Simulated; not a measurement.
Species: Es1.75+. Configuration: [Rn] 5f(up 5.5, down 5.5) 7s(up 0.25, down 0) (fractional occupations, a model configuration). All-electron calculation, scalar-relativistic Kohn-Sham, r2SCAN, spin-polarised, spherical densities, finite nucleus; meta-GGA in the generalised Kohn-Sham scheme; Fermi nuclear charge, rms radius 5.85 fm (estimated from 0.836 A^(1/3) + 0.57 fm). Program: a radial shooting solver on a logarithmic mesh with Libxc functionals.

Normalised radial functions P(r) = r R(r), r in bohr:

```
   r/bohr * 6p up, o 6p down, + 7s up (the largest magnitude, 0.887, reaches the edge; | marks zero, & curves that meet)
0.0005963                             &+
0.0008147                             &+
 0.001122                             &+
 0.001533                             &+
 0.002111                             &+
 0.002884                             &+
 0.003971                             |&+
 0.005425                             |&
 0.007471                             |+&
  0.01021                             |+ &
  0.01406                             +   &
  0.01936                            +|    &
  0.02645                           + |    &
  0.03642                           + |   &
  0.04975                            +|&
  0.06852                         &   | +
   0.0936                      &      |  +
   0.1289                         &   |+
   0.1761                          +  |   &
   0.2425                         +   |         &
   0.3313                             |+&
   0.4563                 &           |     +
   0.6233                 &           | +
   0.8584                     +       |      &
    1.173                     +       |                        &
    1.615                             | +                        &
    2.206                             |              + &
    3.038                             |     o*           +
    4.151                             |&             +
    5.716                             &     +
    7.809                             &+
    10.75                             &
```

6p up: eigenvalue -37.829 eV, 4 radial nodes at r = 0.0539, 0.153, 0.348, 0.775 bohr, <r> = 1.62 bohr, 90 % of the charge inside 2.35 bohr. 6p down: eigenvalue -37.806 eV, 4 radial nodes at r = 0.0539, 0.153, 0.348, 0.775 bohr, <r> = 1.62 bohr, 90 % of the charge inside 2.34 bohr. 7s up: eigenvalue -13.540 eV, 6 radial nodes at r = 0.0134, 0.0561, 0.144, 0.314, 0.659, 1.53 bohr, <r> = 3.38 bohr, 90 % of the charge inside 4.86 bohr.

Run time: the run behind this took 0.34 s of wall time on one thread (processor not recorded).
